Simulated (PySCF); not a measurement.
Isomers of C6H14SSi, mass 146.059 u with the commonest isotopes. Method: PBE0/pcSseg-1 in PySCF (dipole) on a GFN2-xTB geometry, gas phase. One conformer each, none proved a minimum here; rigid rotors.

Problem. Order these by rotational constant A, largest first.
A. `[CH3:1][CH2:2][S:3][C@@H:4]1[CH2:5][Si@H:6]1[CH2:7][CH3:8]` with C1–C2–S3–C4 -70°, C2–S3–C4–C5 -69°, C5–Si6–C7–C8 -97°
B. `[CH3:1]/[CH:2]=[CH:3]/[CH2:4][SiH2:5][S:6][CH2:7][CH3:8]` with C2–C3–C4–Si5 -108°, C3–C4–Si5–S6 173°, C4–Si5–S6–C7 -169°, Si5–S6–C7–C8 -76°
C. `[CH3:1]/[CH:2]=[CH:3]/[CH2:4][CH2:5][S:6][CH2:7][SiH3:8]` with C2–C3–C4–C5 -117°, C3–C4–C5–S6 -177°, C4–C5–S6–C7 -73°, C5–S6–C7–Si8 -173°
D. `[CH3:1][CH2:2][CH2:3][S:4][SiH:5]1[CH2:6][CH2:7][CH2:8]1` with C1–C2–C3–S4 61°, C2–C3–S4–Si5 66°, C3–S4–Si5–C6 52°, S4–Si5–C6–C7 126°, Si5–C6–C7–C8 -15°, C6–C7–C8–Si5 15°, S4–Si5–C8–C7 -127°

Solution. B (4262 MHz), A (4016 MHz), C (3782 MHz), D (2961 MHz).

Problem. Order these by rotational constant B, smallest first.
A. `[CH3:1]/[CH:2]=[CH:3]/[CH2:4][SiH2:5][S:6][CH2:7][CH3:8]` with C2–C3–C4–Si5 -108°, C3–C4–Si5–S6 173°, C4–Si5–S6–C7 -169°, Si5–S6–C7–C8 -76°
B. `[CH3:1]/[CH:2]=[CH:3]/[CH2:4][CH2:5][S:6][CH2:7][SiH3:8]` with C2–C3–C4–C5 -117°, C3–C4–C5–S6 -177°, C4–C5–S6–C7 -73°, C5–S6–C7–Si8 -173°
C. `[CH3:1][CH2:2][S:3][C@@H:4]1[CH2:5][Si@H:6]1[CH2:7][CH3:8]` with C1–C2–S3–C4 -70°, C2–S3–C4–C5 -69°, C5–Si6–C7–C8 -97°
D. `[CH3:1][CH2:2][CH2:3][S:4][SiH:5]1[CH2:6][CH2:7][CH2:8]1` with C1–C2–C3–S4 61°, C2–C3–S4–Si5 66°, C3–S4–Si5–C6 52°, S4–Si5–C6–C7 126°, Si5–C6–C7–C8 -15°, C6–C7–C8–Si5 15°, S4–Si5–C8–C7 -127°

Solution. B (418.3 MHz), A (455.7 MHz), C (559.2 MHz), D (740.4 MHz).

Problem. Order these by radius of gyration √(Σ m r²/M), smallest first.
A. `[CH3:1]/[CH:2]=[CH:3]/[CH2:4][CH2:5][S:6][CH2:7][SiH3:8]` with C2–C3–C4–C5 -117°, C3–C4–C5–S6 -177°, C4–C5–S6–C7 -73°, C5–S6–C7–Si8 -173°
B. `[CH3:1][CH2:2][CH2:3][S:4][SiH:5]1[CH2:6][CH2:7][CH2:8]1` with C1–C2–C3–S4 61°, C2–C3–S4–Si5 66°, C3–S4–Si5–C6 52°, S4–Si5–C6–C7 126°, Si5–C6–C7–C8 -15°, C6–C7–C8–Si5 15°, S4–Si5–C8–C7 -127°
C. `[CH3:1]/[CH:2]=[CH:3]/[CH2:4][SiH2:5][S:6][CH2:7][CH3:8]` with C2–C3–C4–Si5 -108°, C3–C4–Si5–S6 173°, C4–Si5–S6–C7 -169°, Si5–S6–C7–C8 -76°
D. `[CH3:1][CH2:2][S:3][C@@H:4]1[CH2:5][Si@H:6]1[CH2:7][CH3:8]` with C1–C2–S3–C4 -70°, C2–S3–C4–C5 -69°, C5–Si6–C7–C8 -97°

Solution. B (2.327 Å), D (2.592 Å), C (2.857 Å), A (3.006 Å).

| SMILES | point group | Ia (u·Å²) | Ib (u·Å²) | Ic (u·Å²) | κ | μa (D) | μb (D) | μc (D) |
| --- | --- | --- | --- | --- | --- | --- | --- | --- |
| C/C=C/C[SiH2]SCC | C1 | 118.57 | 1109.04 | 1156.10 | -0.99 | 0.42 | 1.35 | 0.31 |
| CCS[C@@H]1C[Si@H]1CC | C1 | 125.86 | 903.70 | 933.28 | -0.99 | 1.24 | 1.65 | 0.18 |
| C/C=C/CCSC[SiH3] | C1 | 133.63 | 1208.19 | 1298.18 | -0.98 | 1.45 | 1.37 | 0.43 |
| CCCS[SiH]1CCC1 | C1 | 170.68 | 682.53 | 728.88 | -0.96 | 0.05 | 1.66 | 0.21 |

Cost: 4 timed runs behind this (PBE0/pcSseg-1 NMR shielding; inputs of 22 atoms) took 51 s to 2.4 min of wall time each, on one thread of various Arm Neoverse and Intel Xeon processors. The hosts were shared with other jobs, which can slow a run.
